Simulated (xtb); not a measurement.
Job for xtb: GFN2-xTB on CH7BO (SMILES B.CO), a point of a bond scan (R = 2.114 Å).

```
$ xtb mol.xyz --gfn 2 --sp --chrg 0 --uhf 0
10

B     -1.28611988    -0.28226330    -0.59952061
H     -2.02573431    -1.10432230     1.20248204
H     -1.57222308     0.87008854    -0.78464485
H     -1.36847053    -1.00157758    -1.55995354
C      0.79499323     0.50931262     0.81305449
O      0.36802072    -0.21634537    -0.36034185
H      0.34598128     0.07549343     1.70621179
H      0.43840375     1.52556409     0.67830031
H      1.88229508     0.49119923     0.86493252
H      0.69924440    -1.12255278    -0.33303041
```

The head of its log:

```
[...]
           -------------------------------------------------
          |                Calculation Setup                |
           -------------------------------------------------



molecular fragmentation (1/2 indicates fragments):
1211111111
# atoms in fragment 1/2:     9     1
 fragment masses (1/2) :       44.87        1.01
CMA distance (Bohr)    :   5.026
constraining FC (au)   :  0.0500

           -------------------------------------------------
          |                 G F N 2 - x T B                 |
           -------------------------------------------------

        Reference                      10.1021/acs.jctc.8b01176
      * Hamiltonian:
        H0-scaling (s, p, d)           1.850000    2.230000    2.230000
        zeta-weighting                 0.500000
      * Dispersion:
        s8                             2.700000
        a1                             0.520000
        a2                             5.000000
        s9                             5.000000
      * Repulsion:
        kExp                           1.500000    1.000000
        rExp                           1.000000
      * Coulomb:
        alpha                          2.000000
        third order                    shell-resolved
        anisotropic                    true
        a3                             3.000000
        a5                             4.000000
        cn-shift                       1.200000
        cn-exp                         4.000000
        max-rad                        5.000000


          ...................................................
          :                      SETUP                      :
          :.................................................:
          :  # basis functions                  19          :
          :  # atomic orbitals                  19          :
          :  # shells                           13          :
          :  # electrons                        20          :
          :  max. iterations                   250          :
          :  Hamiltonian                  GFN2-xTB          :
          :  restarted?                      false          :
          :  GBSA solvation                  false          :
          :  PC potential                    false          :
          :  electronic temp.          300.0000000     K    :
          :  accuracy                    1.0000000          :
          :  -> integral cutoff          0.2500000E+02      :
          :  -> integral neglect         0.1000000E-07      :
          :  -> SCF convergence          0.1000000E-05 Eh   :
          :  -> wf. convergence          0.1000000E-03 e    :
          :  Broyden damping             0.4000000          :
          :  net charge                          0          :
          :  unpaired electrons                  0          :
          ...................................................

 iter      E             dE          RMSdq      gap      omega  full diag
   1    -10.7574771 -0.107575E+02  0.812E+00    6.73       0.0  T
   2    -10.8806914 -0.123214E+00  0.732E+00    3.67       1.0  T
```

What total energy does the run end on?

-10.9044 hartree.
